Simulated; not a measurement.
A set of 12 reactions (redistribution), with CCSD(T)/CBS values in kJ/mol:

```tsv
reaction	ΔE
`BOC[SiH2]Cl` + `C[SiH2]C(N)F` → `BOC[SiH2]C` + `NC(F)[SiH2]Cl`	1.6
`[CH3][In]([NH2])[CH2]F` + `CO[SiH2]N` → `C[O][In]([CH3])[NH2]` + `N[SiH2]CF`	56.7
`C[Si](O)(O)Br` + `[SiH3]O[Si]S` → `C[Si](O)(Br)O[SiH3]` + `O[Si]S`	-5.4
`C[BH][GeH3]` + `[SiH3][C@H]1[O][Ge@@H]1[Cl]` → `C[B](Cl)[GeH3]` + `[SiH3][CH]1[O][GeH2]1`	-35.1
`C[Se]B(C)F` + `[CH3][Ti]([Cl])([Cl])[Cl]` → `C[Se][Ti]([Cl])([Cl])[Cl]` + `CB(C)F`	-68.5
`CNP` + `C[SiH](O)BO` → `C[SiH](O)P` + `CNBO`	-203.1
`C[CH2][Al]([SiH3])[Cl]` + `N[CH2][GaH][OH]` → `N[CH2][GaH][SiH3]` + `C[CH2][Al]([OH])[Cl]`	-92.2
`O[SiH]([SiH3])[O][AlH2]` + `[OH][SbH2]` → `O[SiH2][O][AlH2]` + `[OH][SbH][SiH3]`	-41.7
`N[SiH2]C(O)F` + `O=C=[N][AlH][Cl]` → `N[Si@@H](Cl)[C@H](O)F` + `O=C=[N][AlH2]`	61.5
`B1C=C1` + `[BH2][GaH2]` → `BB1C=C1` + `[GaH3]`	-17.1
`CC[Si](F)(F)Cl` + `N[SiH2][SiH3]` → `N[Si](F)(F)Cl` + `CC[SiH2][SiH3]`	-16.2
`C[CH2][Al]([SiH3])[Cl]` + `[AlH2][Br]` → `C[CH2][Al]([Cl])[Br]` + `[AlH2][SiH3]`	4.6
```

Isolated molecules relaxed with PBE0-D4/def2-TZVP; ΔE leaves out vibrations. CCSD(T)/CBS is the MP2 limit (def2-TZVPP, def2-QZVPP) plus CCSD(T) − MP2 in def2-TZVPP, frozen cores. This one scheme is used for every species. Functionals use def2-TZVPP. B3LYP here is the variant with VWN-RPA as its local correlation; programs differ in this. def2 core potentials past Kr. For Br, Ga, Ge, In, Sb, Se, Ti outer-core shells are correlated without core-valence functions, which leaves a few kJ/mol of doubt a bond. Scalar relativity is left out up to krypton. One conformer a species, not always the lowest.

Q: Give the mean, mean absolute and largest difference (level minus CCSD(T)/CBS, kJ/mol) for: PBE-D4, r2SCAN-D4, PBE0-D4, B3LYP-D4, ωB97M-V, B2PLYP, PBE0, HF/def2-TZVPP, MP2/def2-TZVPP, CCSD/def2-TZVPP, CCSD(T)/def2-TZVPP, HF/def2-QZVPP, SCS-MP2/def2-QZVPP, MP2/CBS(def2). (Best estimate.)

A: The calculation gave: 
| level | mean | mean absolute | largest |
| --- | --- | --- | --- |
| PBE-D4 | -0.1 | 4.5 | 12.7 |
| r2SCAN-D4 | -0.9 | 3.2 | -10.2 |
| PBE0-D4 | 0.2 | 2.6 | -8.1 |
| B3LYP-D4 | 0.2 | 2.7 | -8.1 |
| ωB97M-V | 0.9 | 3.0 | 10.5 |
| B2PLYP | -0.5 | 3.5 | -16.9 |
| PBE0 | 1.0 | 2.9 | -7.6 |
| HF/def2-TZVPP | 4.6 | 6.5 | 25.5 |
| MP2/def2-TZVPP | -2.2 | 3.7 | -19.1 |
| CCSD/def2-TZVPP | 2.7 | 3.1 | 16.2 |
| CCSD(T)/def2-TZVPP | 1.0 | 1.8 | 5.3 |
| HF/def2-QZVPP | 4.6 | 6.7 | 25.1 |
| SCS-MP2/def2-QZVPP | -0.2 | 1.9 | -4.9 |
| MP2/CBS(def2) | -3.2 | 3.5 | -17.6 |

The largest T1 diagnostic in the set is 0.025, for `C[Se][Ti]([Cl])([Cl])[Cl]` (customary mark 0.02).

CCSD(T)/CBS is a level of theory with its own doubt, and the functionals carry their triple-zeta basis error, so these figures describe this set and don't rank the functionals.

Wall-clock times of runs on species here (4 to 14 atoms): PBE-D4/def2-TZVPP single point (47 runs), 0.8 to 17 s each on 2 to 4 threads, plus one NVIDIA H100 GPU for 3 of the runs; r2SCAN-D4/def2-TZVPP single point (47 runs), 1.3 to 18 s each on 2 to 4 threads, plus one NVIDIA H100 GPU for 3 of the runs; MP2/def2-QZVPP single point (38 runs), 4.6 to 84 s each on 2 to 4 threads, plus one NVIDIA H100 GPU for 4 of the runs; PBE0-D4/def2-TZVP vibrational analysis (31 runs), 14 s to 5.9 min each on 2 to 4 threads, plus one NVIDIA H100 GPU for 3 of the runs. They ran on various AMD EPYC, Arm Neoverse and Intel Xeon processors (where recorded). Some hosts and some GPUs were shared with other jobs. The program was a development build.
